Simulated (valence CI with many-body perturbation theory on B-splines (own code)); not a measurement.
E1 line list for Fm93+

Computed by relativistic CI+MBPT: five valence electrons over a frozen Dirac-Fock core [He], a basis of 11 s, 11 p, 10 d, 8 f, 5 g, 2 h functions for each j, with the one-electron correlation potential Σ1, the two-electron term Σ2, the three-electron term Σ3, Breit, model QED; selected CI, second order for the rest, scaled by the run's own slope (own B-spline code, finite nucleus).

No measured spectrum was set against this ion. As an estimate, large intervals hold to a few tenths of a per cent, small ones and those within an open d or f shell to about a per cent. Among the levels kept, up to 7700 cm⁻¹ of a level comes from second order outside the variational space, and about a tenth of that is noise between levels of different J, which matters for small intervals.

Lines 201 to 250 of 600 in falling wavelength, among levels below 29127 eV, chosen from the strongest by gf and those to the six lowest levels. Wavelengths and rates use the calculated energies. Electric multipoles are in the length gauge, E1 and E2 with the static RPA response of the core. Weak lines are less certain than strong ones. Lines between different terms over intervals too small for the method are left out, as are lines whose strength nearly cancels. The highest levels of a list are the least certain.

Levels are named by their leading jj configuration (3d3/2^4 stands for four electrons in 3d with j = 3/2), which in mixed levels can hold well under half, so a name can repeat and another be missing. Letters in brackets count levels of one name in rising energy.

```
λ vac (Å)                               Upper                               Lower   A (s⁻¹)  S (a.u.)
    6.105  (2s^2 2p1/2 2p3/2 3p3/2) J=1/2 [b]         (2s^2 2p1/2 2p3/2 3s) J=1/2  1.10e+13  2.46e-03
    6.036  (2s 2p1/2^2 2p3/2 3p3/2) J=5/2 [b]     (2s 2p1/2^2 2p3/2 3s) J=3/2 [a]  4.14e+12  2.70e-03
    5.930  (2s 2p1/2^2 2p3/2 3p3/2) J=1/2 [b]     (2s 2p1/2^2 2p3/2 3s) J=3/2 [a]  6.60e+12  1.36e-03
    5.133          (2s^2 2p1/2^2 5g7/2) J=7/2  (2s 2p1/2^2 2p3/2 3d3/2) J=5/2 [b]  1.26e+12  6.75e-04
    5.056          (2s^2 2p1/2^2 5p1/2) J=1/2          (2s^2 2p1/2^2 4d3/2) J=3/2  5.02e+13  6.40e-03
    5.025             (2s^2 2p1/2^2 5s) J=1/2          (2s^2 2p1/2^2 4p3/2) J=3/2  9.59e+13  1.20e-02
    4.680          (2s^2 2p1/2^2 5p3/2) J=3/2          (2s^2 2p1/2^2 4d5/2) J=5/2  2.23e+13  4.52e-03
    4.673          (2s^2 2p1/2^2 5d3/2) J=3/2          (2s^2 2p1/2^2 4f5/2) J=5/2  6.89e+12  1.39e-03
    4.651          (2s^2 2p1/2^2 5d5/2) J=5/2          (2s^2 2p1/2^2 4f7/2) J=7/2  5.13e+12  1.53e-03
    4.562          (2s^2 2p1/2^2 5g7/2) J=7/2          (2s^2 2p1/2^2 4f7/2) J=7/2  1.16e+13  4.35e-03
    4.523          (2s^2 2p1/2^2 5g9/2) J=9/2          (2s^2 2p1/2^2 4f7/2) J=7/2  3.30e+14  1.51e-01
    4.470          (2s^2 2p1/2^2 5f5/2) J=5/2          (2s^2 2p1/2^2 4d5/2) J=5/2  1.36e+13  3.60e-03
    4.434          (2s^2 2p1/2^2 5g7/2) J=7/2          (2s^2 2p1/2^2 4f5/2) J=5/2  3.27e+14  1.12e-01
    4.406          (2s^2 2p1/2^2 5f7/2) J=7/2          (2s^2 2p1/2^2 4d5/2) J=5/2  2.00e+14  6.76e-02
    4.282          (2s^2 2p1/2^2 5d3/2) J=3/2          (2s^2 2p1/2^2 4p3/2) J=3/2  2.09e+13  3.23e-03
    4.206          (2s^2 2p1/2^2 5f5/2) J=5/2          (2s^2 2p1/2^2 4d3/2) J=3/2  1.89e+14  4.17e-02
    4.152          (2s^2 2p1/2^2 5d5/2) J=5/2          (2s^2 2p1/2^2 4p3/2) J=3/2  1.07e+14  2.27e-02
    3.865             (2s^2 2p1/2^2 5s) J=1/2          (2s^2 2p1/2^2 4p1/2) J=1/2  2.52e+13  1.43e-03
    3.745          (2s^2 2p1/2^2 5p1/2) J=1/2             (2s^2 2p1/2^2 4s) J=1/2  7.68e+13  3.98e-03
    3.410          (2s^2 2p1/2^2 5d3/2) J=3/2          (2s^2 2p1/2^2 4p1/2) J=1/2  5.68e+13  4.44e-03
    3.367          (2s^2 2p1/2^2 5p3/2) J=3/2             (2s^2 2p1/2^2 4s) J=1/2  1.96e+13  1.48e-03
    2.978          (2s^2 2p1/2^2 6p1/2) J=1/2          (2s^2 2p1/2^2 4d3/2) J=3/2  2.33e+13  6.06e-04
    2.956             (2s^2 2p1/2^2 6s) J=1/2          (2s^2 2p1/2^2 4p3/2) J=3/2  4.70e+13  1.20e-03
    2.952          (2s^2 2p1/2^2 6g7/2) J=7/2          (2s^2 2p1/2^2 4f7/2) J=7/2  3.63e+12  3.68e-04
    2.951          (2s^2 2p1/2^2 6p3/2) J=3/2          (2s^2 2p1/2^2 4d5/2) J=5/2  1.10e+13  5.60e-04
    2.943          (2s^2 2p1/2^2 6g9/2) J=9/2          (2s^2 2p1/2^2 4f7/2) J=7/2  1.07e+14  1.34e-02
    2.902          (2s^2 2p1/2^2 6f5/2) J=5/2          (2s^2 2p1/2^2 4d5/2) J=5/2  6.66e+12  4.82e-04
    2.898          (2s^2 2p1/2^2 6g7/2) J=7/2          (2s^2 2p1/2^2 4f5/2) J=5/2  1.07e+14  1.03e-02
    2.886          (2s^2 2p1/2^2 6f7/2) J=7/2          (2s^2 2p1/2^2 4d5/2) J=5/2  1.02e+14  9.68e-03
    2.794          (2s^2 2p1/2^2 6d3/2) J=3/2          (2s^2 2p1/2^2 4p3/2) J=3/2  1.20e+13  5.19e-04
    2.788          (2s^2 2p1/2^2 6f5/2) J=5/2          (2s^2 2p1/2^2 4d3/2) J=3/2  1.00e+14  6.43e-03
    2.761          (2s^2 2p1/2^2 6d5/2) J=5/2          (2s^2 2p1/2^2 4p3/2) J=3/2  6.66e+13  4.15e-03
    2.513             (2s^2 2p1/2^2 6s) J=1/2          (2s^2 2p1/2^2 4p1/2) J=1/2  1.38e+13  2.16e-04
    2.469          (2s^2 2p1/2^2 6p1/2) J=1/2             (2s^2 2p1/2^2 4s) J=1/2  4.62e+13  6.86e-04
    2.394          (2s^2 2p1/2^2 6d3/2) J=3/2          (2s^2 2p1/2^2 4p1/2) J=1/2  4.30e+13  1.16e-03
    2.369          (2s^2 2p1/2^2 6p3/2) J=3/2             (2s^2 2p1/2^2 4s) J=1/2  1.60e+13  4.20e-04
    2.312          (2s^2 2p1/2^2 4p1/2) J=1/2          (2s^2 2p1/2^2 3d3/2) J=3/2  1.10e+14  1.35e-03
    2.288                (2s^2 2p3/2^3) J=3/2          (2s 2p1/2^2 2p3/2^2) J=1/2  3.66e+11  8.65e-06
    2.287             (2s^2 2p1/2^2 4s) J=1/2          (2s^2 2p1/2^2 3p3/2) J=3/2  3.02e+14  3.56e-03
    2.219                (2s^2 2p3/2^3) J=3/2          (2s 2p1/2^2 2p3/2^2) J=5/2  4.10e+11  8.86e-06
    2.177          (2s^2 2p1/2^2 4p3/2) J=3/2          (2s^2 2p1/2^2 3d5/2) J=5/2  4.59e+13  9.34e-04
    2.088          (2s^2 2p1/2^2 4f5/2) J=5/2          (2s^2 2p1/2^2 3d5/2) J=5/2  6.77e+13  1.82e-03
    2.061          (2s^2 2p1/2^2 4f7/2) J=7/2          (2s^2 2p1/2^2 3d5/2) J=5/2  1.04e+15  3.59e-02
    1.974          (2s^2 2p1/2^2 4d3/2) J=3/2          (2s^2 2p1/2^2 3p3/2) J=3/2  9.65e+13  1.47e-03
    1.954          (2s^2 2p1/2^2 4f5/2) J=5/2          (2s^2 2p1/2^2 3d3/2) J=3/2  9.95e+14  2.20e-02
    1.921          (2s^2 2p1/2^2 4d5/2) J=5/2          (2s^2 2p1/2^2 3p3/2) J=3/2  5.35e+14  1.12e-02
    1.897        (2s 2p1/2 2p3/2^3) J=3/2 [a]          (2s^2 2p1/2 2p3/2^2) J=1/2  1.71e+12  2.30e-05
    1.893     (2s 2p1/2 2p3/2^2 3s) J=5/2 [a]     (2s^2 2p1/2 2p3/2 3s) J=3/2 [a]  7.56e+13  1.52e-03
    1.892  (2s 2p1/2 2p3/2^2 3p1/2) J=3/2 [a]  (2s^2 2p1/2 2p3/2 3p1/2) J=3/2 [a]  1.29e+13  1.72e-04
    1.891  (2s 2p1/2 2p3/2^2 3p1/2) J=3/2 [a]      (2s^2 2p1/2 2p3/2 3p1/2) J=1/2  6.41e+13  8.56e-04
```

Time and hardware: the calculation behind this took 2.2 min of wall time on one thread of Arm Neoverse V1. The host was shared with other jobs.
